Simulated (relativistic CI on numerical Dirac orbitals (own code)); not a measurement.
Radial parameters of Ts XLV

These numbers are calculated, not measured: Dirac-Coulomb-Breit CI, orbitals from a KLI potential per configuration, model QED (radiative potential, 1s self-energy scaled to tabulated hydrogen-like ionisation energies up to Z = 110 and extrapolated), unscaled Slater integrals (own radial code, finite nucleus).

Slater integrals F^k, G^k are unscaled and averaged over j, outside the closed core [Kr] 4d10 4f14; ζ comes from projecting the Hamiltonian with its Breit term on Σ l·s of the shell.

- 5s²5p⁶5d⁵: F^2(5d,5d) = 212880, F^4(5d,5d) = 147680, ζ(5d) = 167220 cm⁻¹; <r>(5d) = 0.4829, <r^2>(5d) = 0.2628 (bohr units).
- 5s²5p⁶5d⁴5f: F^2(5d,5d) = 212870, F^4(5d,5d) = 147670, ζ(5d) = 167440, F^2(5d,5f) = 206440, F^4(5d,5f) = 141790, G^1(5d,5f) = 252120, G^3(5d,5f) = 163920, G^5(5d,5f) = 120810, ζ(5f) = 32499 cm⁻¹; <r>(5d) = 0.4829, <r^2>(5d) = 0.2628, <r>(5f) = 0.4992, <r^2>(5f) = 0.2828 (bohr units).
- 5s²5p⁵5d⁶: ζ(5p) = 1.823e+06, F^2(5d,5d) = 212960, F^4(5d,5d) = 147730, F^2(5p,5d) = 218150, G^1(5p,5d) = 263040, G^3(5p,5d) = 168920, ζ(5d) = 167870 cm⁻¹; <r>(5p) = 0.4439, <r^2>(5p) = 0.222, <r>(5d) = 0.4827, <r^2>(5d) = 0.2626 (bohr units).

(1) Give the Racah parameters of the d shell in 5s²5p⁶5d⁵.

Averages of the first 10 configurations, taken without configuration mixing, which lowers the lowest level and can move excited configurations by several eV; other configurations of the list can lie among them:

```json
{"Configuration": "5s²5p⁶5d⁵", "Parity": "even", "States": "252", "Average energy above the lowest level (eV)": "105.6"}
{"Configuration": "5s²5p⁶5d⁴5f", "Parity": "odd", "States": "2940", "Average energy above the lowest level (eV)": "368.2"}
{"Configuration": "5s²5p⁵5d⁶", "Parity": "odd", "States": "1260", "Average energy above the lowest level (eV)": "443.8"}
{"Configuration": "5s²5p⁶5d³5f6s", "Parity": "odd", "States": "3360", "Average energy above the lowest level (eV)": "702.4"}
{"Configuration": "5s²5p⁶5d⁴6p", "Parity": "odd", "States": "1260", "Average energy above the lowest level (eV)": "600.5"}
{"Configuration": "5s²5p⁶5d³6s6p", "Parity": "odd", "States": "1440", "Average energy above the lowest level (eV)": "935.1"}
{"Configuration": "5s²5p⁶5d³6s²", "Parity": "even", "States": "120", "Average energy above the lowest level (eV)": "775.9"}
{"Configuration": "5s²5p⁶5d²5f6s²", "Parity": "odd", "States": "630", "Average energy above the lowest level (eV)": "1041.1"}
{"Configuration": "5s²5p⁶5d²6s²6p", "Parity": "odd", "States": "270", "Average energy above the lowest level (eV)": "1274.0"}
{"Configuration": "5p⁶5d⁷", "Parity": "even", "States": "120", "Average energy above the lowest level (eV)": "1502.6"}
```

## Answers

(1) B = F²/49 − 5F⁴/441 = 2670 cm⁻¹ and C = 35F⁴/441 = 11721 cm⁻¹.

The run behind this took 1.7 s (wall time) on one thread of Intel Xeon Platinum 8375C (Ice Lake). The host was shared, so the time is rough.
